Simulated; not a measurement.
`O[B-]1(F)OC(C(F)(F)F)=CC(C(F)(F)F)=[O+]1` + `BCB(C)F` → `BCB(O)F` + `C[B-]1(F)OC(C(F)(F)F)=CC(C(F)(F)F)=[O+]1`  (redistribution)

Computed with an electronic-structure code on PBE0-D4/def2-TZVP structures; ΔE is electronic, products minus reactants. CCSD(T)/CBS is the MP2 limit (def2-TZVPP, def2-QZVPP) plus CCSD(T) − MP2 in def2-TZVPP, frozen cores. Functionals use def2-TZVPP. B3LYP here is the variant with VWN-RPA as its local correlation; programs differ in this. One conformer a species, not always the lowest.

| level | ΔE (kJ/mol) | difference from CCSD(T)/CBS |
| --- | --- | --- |
| PBE-D4 | -26.5 | 3.4 |
| B3LYP-D4 | -26.6 | 3.3 |
| ωB97M-V | -28.2 | 1.7 |
| B2PLYP | -27.9 | 2.0 |
| r2SCAN | -25.7 | 4.2 |
| SCS-MP2/def2-TZVPP | -30.9 | -1.0 |
| SCS-MP2/def2-QZVPP | -30.7 | -0.8 |
| HF/CBS(def2) | -24.0 | 5.9 |
| MP2/CBS(def2) | -30.9 | -1.0 |
| CCSD/CBS(def2) | -28.8 | 1.1 |
| CCSD(T)/CBS | -29.9 | 0 |

Largest T1 diagnostic among the species: 0.015.

In def2-TZVPP, CCSD(T) changes the Hartree–Fock value by −6.3 kJ/mol (the triples alone add −1.0 kJ/mol) and MP2 changes it by −7.4 kJ/mol.

CCSD(T)/CBS has its own doubt, a few kJ/mol and more with outer-core shells, so smaller differences from it don't rank the levels.

Wall-clock times of runs on species here: CCSD(T)/def2-TZVPP single point (4 runs), 84 s to 2.4 min each. They ran on 2 to 11 threads of various AMD EPYC, Arm Neoverse and Intel Xeon processors, plus one NVIDIA H100 GPU for 2 of the runs. Shared hosts; development build.
